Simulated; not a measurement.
Molecular dynamics of Al12HO

input.yaml

```yaml
accuracy: low
crystal:
  lattice:
    - [5.727565, 0.0, 0.0]
    - [2.863782, 4.960217, 0.0]
    - [0.0, 0.0, 18.676537]
  atoms:
    - { symbol: Al, position: [0.1666667, 0.1666667, 0.0535431] }
    - { symbol: Al, position: [0.6666667, 0.1666667, 0.0535431] }
    - { symbol: Al, position: [0.1666667, 0.6666667, 0.0535431] }
    - { symbol: Al, position: [0.6666667, 0.6666667, 0.0535431] }
    - { symbol: Al, position: [-0.1666667, 0.3333333, 0.1787413] }
    - { symbol: Al, position: [0.3333333, 0.3333333, 0.1787413] }
    - { symbol: Al, position: [-0.1666667, 0.8333333, 0.1787413] }
    - { symbol: Al, position: [0.3333333, 0.8333333, 0.1787413] }
    - { symbol: Al, position: [0.0, 0.0, 0.3039395] }
    - { symbol: Al, position: [0.5, 0.0, 0.3039395] }
    - { symbol: Al, position: [0.0, 0.5, 0.3039395] }
    - { symbol: Al, position: [0.5, 0.5, 0.3039395] }
    - { symbol: O, position: [0.836102, 0.3265276, 0.4895535] }
    - { symbol: H, position: [0.7808947, 0.3755228, 0.5393486] }
basis:
  ecutwfc: 420.0
kpoints:
  mp_grid: { grid: [2, 2, 1] }
hamiltonian:
  xc: pbesol
scf:
  occupations: { method: fermi_dirac, width: 0.05 }
  lower_state_search: "off"
md:
  timestep: 0.75
  n_steps: 460
  ensemble: nve
  initial_velocities: zero
  seed: 760086
  initial_site_velocities:
    - { site: 12, velocity: [0.006847, 0.0, -0.00816] }
    - { site: 13, velocity: [0.006847, 0.0, -0.00816] }
  constraints: [{ sites: [0, 1, 2, 3] }]
```

Launched with:

```bash
$ dft run input.yaml --threads 1 --pin off --max-ram 3072MiB --backend cpu --events-out ev --progress --plain --runs-dir out
```

It starts from an unrelaxed structure (largest force component 0.56 eV/Å).

Output, in part (step lines):

```
md step     0: t =     0.00 fs  T =    77.4 K  F+E_penalty+E_count = -6863.27704796 eV  E_kin = 0.100001 eV  conserved = -6863.17704657 eV  (23 SCF iters)
md step     1: t =     0.75 fs  T =    80.4 K  F+E_penalty+E_count = -6863.28095047 eV  E_kin = 0.103904 eV  conserved = -6863.17704628 eV  (10 SCF iters)
md step     2: t =     1.50 fs  T =    83.6 K  F+E_penalty+E_count = -6863.28505196 eV  E_kin = 0.108006 eV  conserved = -6863.17704607 eV  (10 SCF iters)
md step     3: t =     2.25 fs  T =    86.9 K  F+E_penalty+E_count = -6863.28935841 eV  E_kin = 0.112313 eV  conserved = -6863.17704580 eV  (10 SCF iters)
md step     4: t =     3.00 fs  T =    90.4 K  F+E_penalty+E_count = -6863.29387639 eV  E_kin = 0.116830 eV  conserved = -6863.17704597 eV  (9 SCF iters)
md step     5: t =     3.75 fs  T =    94.0 K  F+E_penalty+E_count = -6863.29861333 eV  E_kin = 0.121567 eV  conserved = -6863.17704604 eV  (4 SCF iters)
md step     6: t =     4.50 fs  T =    97.9 K  F+E_penalty+E_count = -6863.30357739 eV  E_kin = 0.126532 eV  conserved = -6863.17704545 eV  (3 SCF iters)
md step     7: t =     5.25 fs  T =   101.9 K  F+E_penalty+E_count = -6863.30877709 eV  E_kin = 0.131732 eV  conserved = -6863.17704480 eV  (3 SCF iters)
[... lines left out ...]
md step   459: t =   344.25 fs  T =  1424.7 K  F+E_penalty+E_count = -6865.01867139 eV  E_kin = 1.841584 eV  conserved = -6863.17708737 eV  (4 SCF iters)
md step   460: t =   345.00 fs  T =  1431.0 K  F+E_penalty+E_count = -6865.02679793 eV  E_kin = 1.849658 eV  conserved = -6863.17714025 eV  (9 SCF iters)
```

The steps, from the saved trajectory:

| time (fs) | T (K) | potential energy less start (eV) | conserved less start (meV/atom) |
| --- | --- | --- | --- |
| 0.0 | 77 | 0.000 | 0.00 |
| 11.2 | 142 | -0.083 | 0.00 |
| 22.5 | 268 | -0.247 | 0.00 |
| 33.8 | 523 | -0.576 | 0.01 |
| 45.0 | 1019 | -1.217 | 0.01 |
| 56.2 | 1856 | -2.298 | 0.00 |
| 67.5 | 2360 | -2.955 | -0.29 |
| 78.8 | 2135 | -2.664 | -0.29 |
| 90.0 | 1799 | -2.226 | -0.02 |
| 101.2 | 961 | -1.141 | 0.05 |
| 112.5 | 2083 | -2.594 | -0.10 |
| 123.8 | 2116 | -2.636 | -0.03 |
| 135.0 | 1405 | -1.716 | -0.02 |
| 146.2 | 1024 | -1.224 | 0.01 |
| 157.5 | 1692 | -2.088 | -0.04 |
| 168.8 | 2059 | -2.562 | -0.03 |
| 180.0 | 1812 | -2.243 | -0.01 |
| 191.2 | 1554 | -1.909 | -0.01 |
| 202.5 | 1419 | -1.735 | 0.00 |
| 213.8 | 1518 | -1.862 | -0.01 |
| 225.0 | 1772 | -2.191 | -0.01 |
| 236.2 | 1744 | -2.154 | -0.03 |
| 247.5 | 1309 | -1.592 | 0.01 |
| 258.8 | 1218 | -1.475 | -0.01 |
| 270.0 | 1273 | -1.545 | -0.01 |
| 281.2 | 1292 | -1.571 | -0.01 |
| 292.5 | 1300 | -1.581 | -0.01 |
| 303.8 | 1283 | -1.558 | 0.00 |
| 315.0 | 1310 | -1.594 | -0.01 |
| 326.2 | 1366 | -1.666 | -0.01 |
| 337.5 | 1391 | -1.698 | -0.01 |

All steps were run. The conserved energy stayed within 0.31 meV per atom of its start (net change -0.0066 meV per atom), so the integration is sound. A run of 0.34 ps of so small a system gives no equilibrium averages. Limits of this set-up: coarse k mesh, thin slab, slab without dipole correction, odd electron count without spin, low accuracy level.

Mean squared displacements from the first frame to the last: Al 0.89 Å², O 8.14 Å², H 15.66 Å².

Last frame:

```xyz
14
Lattice="5.7276 0.0000 0.0000 2.8638 4.9602 0.0000 0.0000 0.0000 18.6765" Properties=species:S:1:pos:R:3
Al 1.432 0.827 1.000
Al 4.296 0.827 1.000
Al 2.864 3.307 1.000
Al 5.728 3.307 1.000
Al 0.539 1.614 3.552
Al 3.255 1.761 3.345
Al 1.549 4.202 3.630
Al 4.816 4.030 3.823
Al 0.041 -0.569 7.997
Al 3.069 0.634 6.703
Al 1.819 2.942 5.959
Al 4.876 2.676 6.896
O 5.996 -1.179 9.630
H 5.677 -2.082 9.789
```

Run time: 24 min on 1 thread of Intel(R) Xeon(R) Platinum 8488C (Sapphire Rapids) (shared host), peak memory 0.75 GiB.
